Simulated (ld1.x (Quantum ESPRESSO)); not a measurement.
# Pseudopotential generation for Ti: PAW, PBEsol, scalar-relativistic.

titanium, PAW, made with ld1.x (Quantum ESPRESSO) 7.5 (PBEsol, scalar-relativistic). Core [Ne], reference 3s2 3p6 3d2 4s2 4p0. Waves: 3s (bound): rcut 1.50, rcutus 1.85 bohr; 4s (bound): rcut 1.50, rcutus 1.85 bohr; 3p (bound): rcut 1.70, rcutus 2.25 bohr; 4p (bound, empty): rcut 1.70, rcutus 2.25 bohr; 3d (bound): rcut 1.90, rcutus 2.10 bohr; 3d channel at 1.25 Ry: rcut 1.90, rcutus 2.10 bohr. Local part: all-electron potential smoothed inside 1.60 bohr (lloc = -1). Core correction: a·sin(br)/r model core, default radius (ld1.x builds one for every PAW set, though the input has nlcc=.false.). Augmentation charge: BESSEL, radius 1.30 bohr.

All-electron outer shells of the reference configuration (PBEsol, scalar-relativistic, ld1.x):

| shell | level (eV) | outermost node (bohr) | outermost maximum (bohr) |
| --- | --- | --- | --- |
| 2s | -536.23 | 0.09 | 0.27 |
| 2p | -443.92 | – | 0.22 |
| 3s | -62.45 | 0.40 | 0.87 |
| 3p | -38.77 | 0.37 | 0.90 |
| 4s | -4.48 | 1.24 | 2.92 |
| 3d | -4.27 | – | 0.98 |
| 4p | -1.45 | 1.39 | 3.80 |

**Question.** Is the overlap operator S = 1 + Σ q|β⟩⟨β| positive definite (Bessel basis up to 400 Ry)?

**Answer.** No: its lowest eigenvalue is -92.608, in the p channel, so the generalised eigenproblem breaks down once the basis is large enough.

Its largest configuration-test error is +466 meV (3s2 3p6 3d2 4s0 4p2). Test run stopped at test 7 of 7 (negative rho), 1 before it not solved. Not counted: 3s2 3p6 3d1 4s0 4p0 (solver errors, printed error -832 eV).

The ghost test of this file was not conclusive. Its overlap operator is not positive definite in a basis up to 400 Ry (lowest eigenvalue p -92.61), so the file is unfit for use: the generalised eigenproblem breaks down once the basis is large enough, and its test numbers describe a broken file.

The run behind this took 1.8 s of wall time on one thread (processor not recorded).
